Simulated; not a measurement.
`[OH][InH][S][SiH2]F` + propene → `C=CC[SiH2]F` + `[OH][InH][SH]`  (formal exchange of groups at the Si–S bond)

Gas-phase electronic energies from the program, PBE0-D4/def2-TZVP geometries. CBS: MP2 limit from def2 TZ/QZ plus the TZ coupled-cluster correction, frozen cores. Functionals use def2-TZVPP. B3LYP here is the variant with VWN-RPA as its local correlation; programs differ in this. Elements past krypton have def2 core potentials. For In outer-core shells are correlated without core-valence functions, which leaves a few kJ/mol of doubt a bond. Each species was taken in one conformer, which may not be the lowest. Close contacts that the SMILES don't draw, and that count in the energies: F···In 2.62 Å in `[OH][InH][S][SiH2]F`.

| level | ΔE (kJ/mol) | difference from CCSD(T)/CBS |
| --- | --- | --- |
| PBE-D4 | 68.5 | -6.4 |
| r2SCAN-D4 | 73.4 | -1.5 |
| PBE0-D4 | 70.4 | -4.5 |
| B3LYP-D4 | 67.0 | -7.9 |
| B2PLYP | 68.0 | -6.9 |
| PBE | 67.0 | -7.9 |
| HF/def2-TZVPP | 69.2 | -5.7 |
| MP2/def2-TZVPP | 71.5 | -3.4 |
| SCS-MP2/def2-TZVPP | 69.8 | -5.1 |
| CCSD/def2-TZVPP | 67.0 | -7.9 |
| CCSD(T)/def2-TZVPP | 68.5 | -6.4 |
| HF/def2-QZVPP | 69.3 | -5.6 |
| SCS-MP2/def2-QZVPP | 73.4 | -1.5 |
| HF/CBS(def2) | 69.3 | -5.6 |
| MP2/CBS(def2) | 77.9 | 3.0 |
| CCSD/CBS(def2) | 73.4 | -1.5 |
| CCSD(T)/CBS | 74.9 | 0 |

Largest T1 diagnostic among the species: 0.016.

CCSD(T)/CBS has its own doubt, a few kJ/mol and more with outer-core shells, so smaller differences from it don't rank the levels.

Wall-clock times of runs on species here (6 to 12 atoms): PBE-D4/def2-TZVPP single point (4 runs), 1.1 to 3.6 s each on 2 to 4 threads; PBE0-D4/def2-TZVP vibrational analysis (3 runs), 38 s to 3 min each on 2 to 4 threads, plus one NVIDIA H100 GPU for one of the runs. They ran on AMD EPYC 7R13 or Arm Neoverse V2 (where recorded). Some hosts and some GPUs were shared, so the times are rough. The program was a development build.
